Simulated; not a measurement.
Mt, configuration [Rn] 5f14 6d7 7s1 6f1 (a chosen configuration; the ground configuration is not known). Method: scalar-relativistic Kohn-Sham, revPBE, spin-unpolarised, spherical densities, finite nucleus; Fermi nuclear charge, rms radius 6.02 fm (estimated from 0.836 A^(1/3) + 0.57 fm); computed with a radial shooting solver on a logarithmic mesh with Libxc functionals.

Local quantities along the radius. ELF = 1/(1 + alpha^2) is the electron localisation function; alpha = (tau - tau_W)/tau_unif compares the Pauli kinetic energy density with that of the uniform gas. tau is taken from the large components.

```
   r/bohr * ELF (the largest magnitude, 1, reaches the edge; | marks zero)
0.0005552 |                                                      *
0.0006673 |                                                      *
0.0008021 |                                                      *
0.0009642 |                                                      *
 0.001159 |                                                      *
 0.001393 |                                                      *
 0.001675 |                                                      *
 0.002029 |                                                      *
 0.002439 |                                                      *
 0.002932 |                                                      *
 0.003524 |                                                      *
 0.004236 |                                                     *
 0.005091 |                                                    *
  0.00612 |                                                  *
 0.007356 |                                              *
 0.008842 |                                     *
  0.01063 |                          *
  0.01278 |                   *
  0.01536 |                  *
  0.01846 |                       *
  0.02219 |                                *
  0.02667 |                                       *
  0.03206 |                                        *
  0.03884 |                                    *
  0.04669 |                          *
  0.05612 |                  *
  0.06746 |                      *
  0.08109 |                                *
  0.09747 |                                     *
   0.1172 |                                *
   0.1408 |                    *
   0.1693 |                   *
   0.2035 |                               *
   0.2446 |                                      *
    0.294 |                                *
   0.3534 |                 *
   0.4248 |                   *
   0.5106 |                                *
   0.6137 |                                  *
   0.7436 |                            *
   0.8939 |                        *
    1.074 |                         *
    1.291 |                            *
    1.552 |                          *
    1.866 |                      *
    2.243 |                   *
    2.696 |               *
    3.241 |          *
    3.895 |    *
    4.682 |*
    5.628 *
    6.765 *
    8.132 *
    9.775 *
    11.75 *
    14.24 *
    17.11 |*
    20.57 *
    24.72 *
    29.72 *
    35.72 *
```

On this mesh the ELF has minima near r = 0.015, 0.056, 0.17, 0.35, 0.89 bohr, which separate the shells, and maxima near 0.032 (0.75), 0.097 (0.70), 0.24 (0.71), 0.61 (0.64), 1.3 (0.52).

The calculation behind this took 0.38 s of wall time on one thread (processor not recorded).
